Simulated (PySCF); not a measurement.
Species: CH7NSSiTe.
Cartesian coordinates in Å at the PBE0-D3(BJ)/def2-SVP level; atoms count from 1:
```xyz
12
CH7NSSiTe angstrom
C     -1.7792   -0.9474    0.3281
S     -0.7503   -0.2580    1.6644
Si     0.8889    0.4775    0.5175
N      0.2819    1.6324   -0.6119
Te     2.0058   -1.1990   -0.9805
H     -1.9756   -0.1928   -0.4450
H     -1.2846   -1.8197   -0.1235
H     -2.7272   -1.2622    0.7836
H      1.8718    0.9199    1.5526
H     -0.3708    2.3399   -0.2898
H      0.8703    1.9736   -1.3646
H      3.0070   -1.6927    0.2536
```

Computed, not measured: PBE0-D3(BJ)/def2-SVP geometry optimisation, gas phase, def2 core potentials past Kr in PySCF 2.14.0.

Masses are those of the commonest isotopes; rigid-rotor values at the optimised geometry. The values belong to one conformer with, in the numbering `[CH3:1][S:2][Si@H:3]([NH2:4])[TeH:5]`, C1–S2–Si3–N4 59°, S2–Si3–N4–H 46° and -169°, S2–Si3–Te5–H -87°.

Q: Give the principal moments of inertia and the rotational constants in MHz.

A: Ia = 180.63, Ib = 627.04, Ic = 696.43 u·Å²; 505379 MHz·u·Å²/I gives A = 2798, B = 806.0, C = 725.7 MHz.

Q: Classify the top.

A: A near-prolate asymmetric top: κ = (2 × 806.0 − 2798 − 725.7)/(2798 − 725.7) = -0.92.

Q: Is it planar, by Δ = Ic − Ia − Ib?

A: Not planar: Δ = Ic − Ia − Ib = -111.24 u·Å². For a rigid frame Δ = −2 Σ m c², so Σ m c² = 55.62 u·Å² lies off the ab plane: 15.02 from hydrogen and 40.60 from heavier atoms. The atom farthest from that plane is 1.90 Å away.

Q: Where do the levels up to J = 5 lie, in MHz?

A: Above 0(0,0):
J = 1: 1(0,1) 1532, 1(1,1) 3524, 1(1,0) 3604
J = 2: 2(0,2) 4593, 2(1,2) 6507, 2(1,1) 6747, 2(2,1) 12723, 2(2,0) 12726
J = 3: 3(0,3) 9178, 3(1,3) 10980, 3(1,2) 11461, 3(2,2) 17318, 3(2,1) 17330, 3(3,1) 27480, 3(3,0) 27480
J = 4: 4(0,4) 15281, 4(1,4) 16941, 4(1,3) 17744, 4(2,3) 23443, 4(2,2) 23479, 4(3,2) 33611, 4(3,1) 33612, 4(4,1) 47832, 4(4,0) 47832
J = 5: 5(0,5) 22892, 5(1,5) 24388, 5(1,4) 25592, 5(2,4) 31096, 5(2,3) 31178, 5(3,3) 41277, 5(3,2) 41279, 5(4,2) 55496, 5(4,1) 55496, 5(5,1) 73780, 5(5,0) 73780
The levels of one J sum to (2J + 1)J(J + 1)(A + B + C)/3.

Q: Which lines would a microwave search look for?

A: The dipole components are |μa| = 0.39 D, |μb| = 1.36 D, |μc| = 1.40 D. Intensities carry the squares of the components, which stand as 0.08 : 0.95 : 1.00 (a : b : c). Some lines, for components of 0.1 D or more:

| type | branch | J(Ka,Kc) | MHz | lower level (cm⁻¹) |
| --- | --- | --- | --- | --- |
| b | R | 4(1,3) ← 3(2,2) | 425 | 0.578 |
| a | Q | 3(1,2) ← 3(1,3) | 482 | 0.366 |
| a | Q | 4(1,3) ← 4(1,4) | 803 | 0.565 |
| a | R | 1(0,1) ← 0(0,0) | 1532 | 0.000 |
| c | Q | 3(1,3) ← 3(0,3) | 1802 | 0.306 |
| c | Q | 2(1,2) ← 2(0,2) | 1914 | 0.153 |
| b | R | 1(1,1) ← 0(0,0) | 3524 | 0.000 |
| b | R | 4(0,4) ← 3(1,3) | 4301 | 0.366 |
| a | R | 3(2,1) ← 2(2,0) | 4604 | 0.424 |
| c | Q | 4(2,3) ← 4(1,3) | 5699 | 0.592 |
| a | R | 4(3,1) ← 3(3,0) | 6131 | 0.917 |
| c | R | 3(1,2) ← 2(0,2) | 6869 | 0.153 |
| b | Q | 3(3,1) ← 3(2,2) | 10162 | 0.578 |
| b | R | 3(2,2) ← 2(1,1) | 10571 | 0.225 |
| c | Q | 4(4,1) ← 4(3,1) | 14220 | 1.121 |
| c | R | 3(3,0) ← 2(2,0) | 14755 | 0.424 |
| c | R | 3(3,1) ← 2(2,1) | 14757 | 0.424 |
| b | R | 3(3,0) ← 2(2,1) | 14757 | 0.424 |
| c | R | 4(4,0) ← 3(3,0) | 20352 | 0.917 |

Q: Estimate the classical rotational partition function at 10 K, 100 K and 200 K.

A: Point group C1, symmetry number σ = 1; q = (√π/σ)·√((kT/h)³/(ABC)), k/h = 20836.6 MHz/K: 4170 at 10 K, 132000 at 100 K, 373000 at 200 K.

Whether it is a minimum is left open (no frequencies). Constants of a rigid frame at the computed geometry: no zero-point averaging, no centrifugal distortion. A rigid rotor knows nothing of inversion at nitrogen or internal rotation, which can split or shift real lines. Quadrupole hyperfine structure (14N) is left out.

Cost: the PBE0-D3(BJ)/def2-SVP geometry optimisation behind this (12 atoms in its input) took 73 s of wall time on one thread of Arm Neoverse V1, with a peak memory of 0.54 GiB. The host was shared, so the time is rough.
